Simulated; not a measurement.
Reactions of `[NH2][Ga]([F])[C]1(F)BN1`.

Gas-phase electronic energies from the program, PBE0-D4/def2-TZVP geometries. CCSD(T)/CBS adds triple-zeta CCSD(T) − MP2 to the extrapolated MP2 energy (def2 sets, frozen cores). This one scheme is used for every species, atoms too. DFT in def2-TZVPP. Open shells (•) are unrestricted, without spin–orbit coupling. Spin–orbit coupling would lower the free atoms: a little for B, C, F; clearly for Ga. For Ga outer-core shells are correlated without core-valence functions, so the limit isn't a true one: a few kJ/mol of doubt a bond, and 10 to 20 or more in all where bonds break to atoms. Scalar relativity is left out up to krypton. One conformer a species, not always the lowest.

| reaction | PBE-D4 (kJ/mol) | r2SCAN-D4 (kJ/mol) | CCSD(T)/CBS(def2) (kJ/mol) |
| --- | --- | --- | --- |
| `[NH2][Ga]([F])[C]1(F)BN1` + NH₃ → `[NH2][Ga]([NH2])[F]` + `FC1BN1` | -32 | -40 | -43 |
| `[NH2][Ga]([F])[C]1(F)BN1` → B• + C• + 2 F• + Ga• + 4 H• + 2 N• | 4204 | 4063 | 4040 |
| `[NH2][Ga]([F])[C]1(F)BN1` + HCl → `[NH2][Ga]([F])[Cl]` + `FC1BN1` | -113 | -124 | -119 |
| `[NH2][Ga]([F])[C]1(F)BN1` + H–F → `[NH2][Ga]([F])[F]` + `FC1BN1` | -78 | -91 | -80 |
| `[NH2][Ga]([F])[C]1(F)BN1` + H₂S → `[NH2][Ga]([F])[SH]` + `FC1BN1` | -93 | -100 | -96 |
| `[NH2][Ga]([F])[C]1(F)BN1` + CH₃OH → `C[O][Ga]([NH2])[F]` + `FC1BN1` | -50 | -59 | -58 |
| `[NH2][Ga]([F])[C]1(F)BN1` + `O[SiH3]` → `[NH2][Ga]([F])[O][SiH3]` + `FC1BN1` | -65 | -77 | -78 |

Largest T1 diagnostic: 0.014, for `[NH2][Ga]([F])[C]1(F)BN1`.

Wall-clock times of runs on species here (2 to 11 atoms): PBE-D4/def2-TZVPP single point (14 runs), 0.2 to 8.5 s each on 2 to 4 threads, plus one NVIDIA H100 GPU for one of the runs; PBE0-D4/def2-TZVP vibrational analysis (12 runs), 1.2 s to 3.8 min each on 2 to 4 threads, plus one NVIDIA H100 GPU for one of the runs. They ran on various AMD EPYC, Arm Neoverse and Intel Xeon processors (where recorded). Some hosts and some GPUs were shared with other jobs. The program was a development build.
